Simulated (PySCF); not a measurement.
PySCF was given this input:
```python
from pyscf import gto, scf, cc

mol = gto.Mole()
mol.atom = '''
    C    -0.00000000   -0.00000000   -0.48312722
    N     0.00000000    0.00000000    0.64165945
    H    -0.00000000   -0.00000000   -1.59285286
'''
mol.basis = '6-311g**'
mol.charge = 1
mol.spin = 1
mol.verbose = 4
mol.build()

mf = scf.UHF(mol)
mf.kernel()

mycc = cc.CCSD(mf, frozen=1)
mycc.kernel()
et = mycc.ccsd_t()
print('E(CCSD(T)) = %.10f' % (mycc.e_tot + et))
```

Question: Predict the coupled-cluster correlation energy (without the perturbative part) from CCSD(T)/6-311G** (PySCF).

Answer: -0.2723 Eh

Question: What is the computed nuclear repulsion energy (CCSD(T)/6-311G**)?

Answer: 24.2786 Eh

Question: What is the computed SCF-reference Mulliken (on the basis functions themselves) charges in atom order (CCSD(T)/6-311G**)?

Answer: C1 0.59, N2 0.05, H3 0.37

Question: What SCF-reference <S^2> does CCSD(T)/6-311G** give?

Answer: 0.754

These values belong to the state on which the SCF converged, which isn't shown to be the lowest.
